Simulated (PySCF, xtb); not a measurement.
Rh(Cp)(CO)2 (C7H5O2Rh), SMILES [O+]#[C-]->[Rh+]<-[C-]#[O+].c1c[cH-]cc1 (of its parts, which are bonded in the computed structure), neutral, multiplicity 1.

GFN2-xTB run with xtb at its own geometry gives an orbital gap of 2.87 eV and a dipole moment of 2.82 D.

The structure is a stationary point at B3LYP-D3(BJ)/def2-SVP. The spin state was assumed, not searched. The isomer is the one that the SMILES or the coordinates give; other isomers of the formula were not compared. The def2 effective core potentials stand for the cores of Rh; spin–orbit coupling is left out.

### Question
What does PySCF with PBE/def2-SVP give? (An estimate is asked for; the answer gives what the named calculation found.)

### Answer
gap 2.78 eV (levels -5.05 and -2.28 eV), dipole 2.67 D.
